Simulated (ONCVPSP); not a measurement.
# Transferability test, ONCV potential for Ac

- Element: actinium
- Generator: ONCVPSP 4.0.1
- Type: optimised norm-conserving Vanderbilt (ONCV)
- Functional: PBEsol
- Relativity: non-relativistic
- Frozen core: [Xe] 4f14 5d10
- Valence charge: 11
- Reference configuration: 6s2 6p6 6d1 7s1.5 7p0.5
- Partial waves: 6s+7s: rc 3.05 bohr, ncon 4, nbas 7, qcut 4.5 1/bohr, 3 projectors, debl 0.4 Ha; 6p+7p: rc 3.50 bohr, ncon 4, nbas 8, qcut 3.8 1/bohr, 2 projectors; 6d: rc 4.00 bohr, ncon 4, nbas 9, qcut 3.6 1/bohr, 2 projectors, debl 0.5 Ha; f scattering state at 0.06 Ha: rc 3.90 bohr, ncon 4, nbas 7, qcut 3.1 1/bohr, 2 projectors, debl 0.6 Ha
- Local potential: polynomial inside 2.15 bohr (lpopt 5, dvloc0 -1 Ha)
- Core correction: Teter function, fcfact 5, rcfact 1.1

In the f channel the program set the typed energies aside and used -0.220, 0.380 Ha.

Energies are relative to the spin-unpolarised reference configuration 6s2 6p6 6d1 7s1.5 7p0.5; without spin polarisation the order of configurations can differ from experiment.

| valence configuration | charge | ΔE all-electron (eV) | error AE − PS (meV) |
| --- | --- | --- | --- |
| 6s2 6p6 6d1 7s2 7p0 | 0 | -0.973 | -0.1 |
| 6s2 6p6 6d1 7s0 7p0 | +2 | 14.301 | -1.8 |
| 6s2 6p6 6d1 7s1 7p1 | 0 | 0.985 | -0.1 |

(1) What are ΔE and the potential's error for 6s2 6p6 6d1 7s1 7p0?

Note: no bound ghost flagged but for a GHOST(-) flag that falls on a real empty level of the atom; GHOST(+) flagged for s at 60.3 eV.

Answers

(1) ΔE = 4.466 eV all-electron; the error (AE − PS) is -0.2 meV.

The ONCVPSP run behind this took 9 s of wall time on one thread (processor not recorded).
